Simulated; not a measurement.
In IV, 46 electrons, occupied as [Ar] 3d10 4s1 4p6 4d10 4f1 (not the ground configuration). All-electron calculation, Dirac Kohn-Sham, exchange-only B88, spin-unpolarised, spherical densities, point nucleus; open shells fill j = l - 1/2 first. Program: a radial shooting solver on a logarithmic mesh with Libxc functionals.

Unscreened Slater integrals over Kohn-Sham orbitals (hartree). Large and small components are both included. Empty in this configuration: 5s1/2.

| integral | value |
|---|---|
| F0(4f5/2,4f5/2) | 0.24194 |
| F2(4f5/2,4f5/2) | 0.11725 |
| F4(4f5/2,4f5/2) | 0.074579 |
| F0(4f5/2,4d5/2) | 0.32589 |
| F2(4f5/2,4d5/2) | 0.075785 |
| F4(4f5/2,4d5/2) | 0.036445 |
| G1(4f5/2,4d5/2) | 0.061598 |
| G3(4f5/2,4d5/2) | 0.035405 |
| G5(4f5/2,4d5/2) | 0.024203 |
| F0(4f5/2,4d3/2) | 0.32616 |
| F2(4f5/2,4d3/2) | 0.074937 |
| G1(4f5/2,4d3/2) | 0.060534 |
| G3(4f5/2,4d3/2) | 0.034795 |
| F0(4f5/2,4p3/2) | 0.33007 |
| F2(4f5/2,4p3/2) | 0.062139 |
| G2(4f5/2,4p3/2) | 0.030845 |
| G4(4f5/2,4p3/2) | 0.020199 |
| F0(4f5/2,5s1/2) | 0.29724 |
| G3(4f5/2,5s1/2) | 0.079610 |
| F0(4d5/2,4d5/2) | 0.81432 |
| F2(4d5/2,4d5/2) | 0.41031 |
| F4(4d5/2,4d5/2) | 0.27060 |
| F0(4d5/2,4d3/2) | 0.81881 |
| F2(4d5/2,4d3/2) | 0.41249 |
| G2(4d5/2,4d3/2) | 0.41220 |
| G4(4d5/2,4d3/2) | 0.27189 |
| F0(4d5/2,4p3/2) | 0.88591 |
| F2(4d5/2,4p3/2) | 0.44594 |
| G1(4d5/2,4p3/2) | 0.56603 |
| G3(4d5/2,4p3/2) | 0.34863 |
| F0(4d5/2,5s1/2) | 0.51020 |
| G2(4d5/2,5s1/2) | 0.076050 |
| F0(4d3/2,4d3/2) | 0.82338 |
| F2(4d3/2,4d3/2) | 0.41478 |
| F0(4d3/2,4p3/2) | 0.89172 |
| F2(4d3/2,4p3/2) | 0.44993 |
| G1(4d3/2,4p3/2) | 0.57186 |
| G3(4d3/2,4p3/2) | 0.35242 |
| F0(4d3/2,5s1/2) | 0.51112 |
| G2(4d3/2,5s1/2) | 0.073877 |
| F0(4p3/2,4p3/2) | 0.97976 |
| F2(4p3/2,4p3/2) | 0.51400 |
| F0(4p3/2,5s1/2) | 0.52421 |
| G1(4p3/2,5s1/2) | 0.039280 |
| F0(5s1/2,5s1/2) | 0.42238 |

The run behind this needed 0.21 s on one thread (processor not recorded).
